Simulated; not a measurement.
Pulling on the Se4–H5 bond in CdH2OSe (SMILES [OH][Cd][SeH]) (multiplicity 1 held, fragments rigid). Energies count from the point at 1.473 Å.
Geometry at that point (charge 0, multiplicity 1):
```csv
atom,x (Å),y (Å),z (Å)
Cd,0.4354,-0.5866,-0.1057
O,1.5014,-2.2292,-0.4538
H,2.3793,-2.1969,-0.0591
Se,-0.9919,1.3929,0.2152
H,-1.5669,0.8277,1.4481
```

R- and RO- levels are restricted; in cc, def2 and unpolarised 6-31G sets they are followed outwards from rest. U- levels take the lowest unrestricted solution at each point, which mixes spins at long bonds. Curves can end on different states.

Cores are frozen in the correlated methods. Filled d and f shells under p-block atoms count as core.

Programs: an electronic-structure code.  In def2 rows elements past Kr take small-core potentials, without spin–orbit coupling.

One of these levels gives 82.22 kcal/mol for the energy at R = 4.714 Å. Which?
A. R-SCS-MP2/def2-TZVPP
B. U-PBE/def2-TZVPP
C. R-CCSD(T)/def2-TZVPP

B, U-PBE/def2-TZVPP. The others give 90.97 (R-SCS-MP2/def2-TZVPP), 72.29 (R-CCSD(T)/def2-TZVPP). This far out, coupled cluster on a closed-shell reference breaks down (largest doubles amplitude 0.85) and its curve can end too high or turn over, so 72.29 reflects a failure of the method and is not the bond's true energy.

Doubts at one or more of the structures used: a spin-contaminated determinant (U-PBE/def2-TZVPP); a restricted determinant that unrestricted orbitals would lower (R-SCS-MP2/def2-TZVPP, R-CCSD(T)/def2-TZVPP); other coupled-cluster roots lie near (R-CCSD(T)/def2-TZVPP).
